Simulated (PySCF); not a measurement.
One of the candidates below gave these computed data.

All candidates are C7H12OSSi.

| technique | computed result |
| --- | --- |
| NMR, other nuclei | isotropic shieldings of nuclei other than C and H, by class: -334 (1 O), 372 (1 Si), 647 (1 S) ppm [GIAO PBE0/pcSseg-1] |
| Dipole | 2.70 D [PBE0/pcSseg-1] |
| 1H NMR | chemical shifts (computed TMS as zero) by class: 4.91 (2 H), 2.66 (2 H), 2.58 (2 H), 2.22 (3 H), 1.31 (3 H) ppm [GIAO PBE0/pcSseg-1] |
| Rotational structure | rotational constants A, B, C: 2.111, 0.335, 0.320 GHz [GFN2-xTB] |
| 13C NMR | chemical shifts (computed TMS as zero) by class: 190.5 (1 C), 99.4 (1 C), 86.3 (1 C), 36.1 (1 C), 30.6 (1 C), 20.8 (1 C), 5.2 (1 C) ppm [GIAO PBE0/pcSseg-1] |

Electronic properties: PySCF, gas phase, density fitting. Levels stand in brackets. The structure is a single GFN2-xTB conformer in the gas phase; no vibrational or solvent corrections. GFN2-xTB frequencies show an imaginary mode (21i cm⁻¹), so this geometry is no minimum at that level. NMR values are class means; diastereotopic atoms form classes of their own.

Question: Which candidate is it?
A. `O=CCC1=C(CCS)[SiH2]C1`
B. `C=C(C)/C=C/[Si@H]1OCCS1`
C. `CC#CC(=O)C[SiH2]SCC`
D. `C=C[Si]1(SCC(C)=O)CC1`
E. `C=C1[C@@H](C2CC2)CS[Si@@H]1O`

Answer: C. It is `CC#CC(=O)C[SiH2]SCC`. Numbering: `[CH3:1][C:2]#[C:3][C:4](=[O:5])[CH2:6][SiH2:7][S:8][CH2:9][CH3:10]`. Its formula, C7H12OSSi, gives 3 degrees of unsaturation: 0 rings and 3 π bonds in the structure found. 7 carbons fall into 7 classes; from least to most shielded: ketone carbonyl carbon [C4] (190.5 ppm), alkyne carbon [C2] (99.4 ppm), alkyne carbon [C3] (86.3 ppm), sp3 carbon bound to silicon [C6] (36.1 ppm), sp3 carbon bound to sulfur [C9] (30.6 ppm), methyl carbon [C10] (20.8 ppm), propargylic carbon [C1] (5.2 ppm). Hydrogen classes from least to most shielded: 2 H on an SiH2 silicon, Si7 (4.91 ppm), 2 H on an sp3 carbon bound to silicon, C6 (2.66 ppm), 2 H on an sp3 carbon bound to sulfur, C9 (2.58 ppm), 3 H on a propargylic carbon, C1 (2.22 ppm), 3 H on a methyl carbon, C10 (1.31 ppm). The other shieldings belong to: -334 ppm, ketone oxygen [O5]; 372 ppm, SiH2 silicon [Si7]; 647 ppm, sulfur bonded to C and Si [S8]. The optimised geometry has point group C1 and is an asymmetric top.

The others, at the same levels:
- `C=C1[C@@H](C2CC2)CS[Si@@H]1O` fails: its computed 13C shifts are 162.8 (1 C), 130.9 (1 C), 60.2 (1 C), 40.5 (1 C), 19.7 (1 C), 8.6 (1 C), 6.2 (1 C) ppm, 1H shifts are 6.07 (1 H), 5.75 (1 H), 5.60 (1 H), 3.27 (1 H), 2.91 (1 H), 1.70 (1 H), 1.28 (1 H), 1.02 (1 H), 0.53 (1 H), 0.41 (1 H), 0.15 (1 H), 0.05 (1 H) ppm and rotational constant A is 1.568 GHz (against 2.111 GHz).
- `C=C[Si]1(SCC(C)=O)CC1` fails: it has 6 carbon classes against 7; its computed 13C shifts are 209.5 (1 C), 143.2 (1 C), 139.3 (1 C), 35.0 (1 C), 31.8 (1 C), 1.5 (2 C) ppm, 1H shifts are 6.41 (1 H), 6.31 (1 H), 6.25 (1 H), 3.08 (2 H), 2.33 (3 H), 0.81 (2 H), 0.46 (2 H) ppm and rotational constant A is 1.269 GHz (against 2.111 GHz).
- `C=C(C)/C=C/[Si@H]1OCCS1` fails: its computed 13C shifts are 156.0 (1 C), 150.6 (1 C), 129.3 (1 C), 127.3 (1 C), 70.2 (1 C), 37.7 (1 C), 20.7 (1 C) ppm, 1H shifts are 7.13 (1 H), 5.76 (1 H), 5.69 (1 H), 5.64 (1 H), 5.49 (1 H), 4.47 (1 H), 3.86 (1 H), 3.20 (1 H), 2.82 (1 H), 1.95 (3 H) ppm and smallest rotational constant is 0.412 GHz (against 0.320 GHz).
- `O=CCC1=C(CCS)[SiH2]C1` fails: its computed 13C shifts are 206.5 (1 C), 161.2 (1 C), 153.7 (1 C), 51.9 (1 C), 39.1 (1 C), 30.5 (1 C), 18.5 (1 C) ppm, 1H shifts are 10.03 (1 H), 4.82 (2 H), 3.63 (2 H), 2.97 (1 H), 2.39 (2 H), 2.35 (2 H), 1.72 (2 H) ppm and rotational constant A is 1.052 GHz (against 2.111 GHz).

Each candidate is one conformer, not necessarily the lowest. Dipoles, sizes and rotational constants follow the conformer. The torsions of the flexible species, by atom-mapped SMILES:
- `[CH3:1][C:2]#[C:3][C:4](=[O:5])[CH2:6][SiH2:7][S:8][CH2:9][CH3:10]`: C3–C4–C6–Si7 -122°, C4–C6–Si7–S8 173°, C6–Si7–S8–C9 165°, Si7–S8–C9–C10 71°
- `[CH2:1]=[CH:2][Si:3]1([S:4][CH2:5][C:6]([CH3:7])=[O:8])[CH2:9][CH2:10]1`: C1–C2–Si3–S4 -10°, C2–Si3–S4–C5 -64°, Si3–S4–C5–C6 -47°, S4–C5–C6–C7 -114°

The conformers of `C=C1[C@@H](C2CC2)CS[Si@@H]1O`, `C=C(C)/C=C/[Si@H]1OCCS1` and `O=CCC1=C(CCS)[SiH2]C1` aren't listed.

Run times: 5 timed runs behind this (PBE0/pcSseg-1 NMR shielding; inputs of 22 atoms) needed 96 s to 3.3 min of wall time each (median 2 min), on one thread of Arm Neoverse N1 or Intel Xeon at 2.5 GHz. The hosts were shared, so the times are rough.
